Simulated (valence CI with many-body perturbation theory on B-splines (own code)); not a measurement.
## Which ion has this spectrum?

A relativistic CI+MBPT calculation for an atom or ion with 74 electrons gives these levels (eV):

```tsv
J	Parity	E	g
4	even	0.000	1.22
2	even	2.592	1.23
0	even	9.371	
3	even	48.401	1.32
4	even	48.680	1.19
1	even	50.052	1.21
5	even	51.721	1.13
6	even	52.081	1.10
2	even	53.892	1.01
3	even	54.509	1.07
0	even	56.820	
1	even	58.878	1.29
4	even	59.487	1.06
3	even	59.638	1.06
```

The energies are calculated, and their last digits are not significant.

(1) Which is it?
A. Fl40+
B. Ts43+
C. Og44+
D. Mc41+

Results:

(1) B. Ts43+, ground level (5d3/2^4 5d5/2^2) J=4.

Run time: the calculation behind this needed 41 min of wall time on one thread of Intel Xeon at 2.3 GHz. The host was shared, so the time is rough.
